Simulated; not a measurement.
Q: Cf45+, 53 electrons, occupied as [Kr] 4d8 4f7 5s2 (not the ground configuration). All-electron calculation, scalar-relativistic Kohn-Sham, TASK exchange with Perdew-Wang LDA correlation, spin-polarised, spherical densities, finite nucleus; open shells are filled with parallel spins first (spin-orbit coupling, left out, can overturn this in heavy ions); meta-GGA in the generalised Kohn-Sham scheme; Fermi nuclear charge, rms radius 5.84 fm (estimated from 0.836 A^(1/3) + 0.57 fm). Program: a radial shooting solver on a logarithmic mesh with Libxc functionals. Some entries of the table are withheld. Estimate them.

| orbital | occ. | eigenvalue (eV) | <r^2> (bohr^2) |
|---|---|---|---|
| 1s down | 1 | -137635.5 | 0.0002181 |
| 1s up | 1 | -137635.5 | 0.0002181 |
| 2s up | 1 | -28026.95 | 0.003228 |
| 2s down | 1 | -28022.31 | 0.003227 |
| 2p up | 3 | -23111.68 | 0.002992 |
| 2p down | 3 | -23107.47 | 0.002991 |
| 3s up | 1 | -8668.889 | 0.02055 |
| 3s down | 1 | -8649.697 | 0.02049 |
| 3p up | 3 | -7316.773 | 0.02254 |
| 3p down | 3 | -7295.692 | 0.02246 |
| 3d up | 5 | -6262.235 | 0.01881 |
| 3d down | 5 | -6243.725 | 0.01872 |
| 4s up | 1 | -3577.931 | 0.08732 |
| 4s down | 1 | -3547.592 | 0.08778 |
| 4p up | 3 | -3109.107 | (1) |
| 4p down | 3 | -3080.625 | (2) |
| 4d up | 5 | -2694.636 | 0.1032 |
| 4d down | 3 | -2664.852 | 0.1042 |
| 4f up | 7 | -2302.104 | 0.08882 |
| 5s up | 1 | -1885.515 | 0.2768 |
| 5s down | 1 | -1873.676 | 0.2810 |

A: 
(1) 4p up <r^2> (bohr^2): 0.1004
(2) 4p down <r^2> (bohr^2): 0.1011

Time and hardware: the run behind this took 0.3 s (wall time) on one thread (processor not recorded).
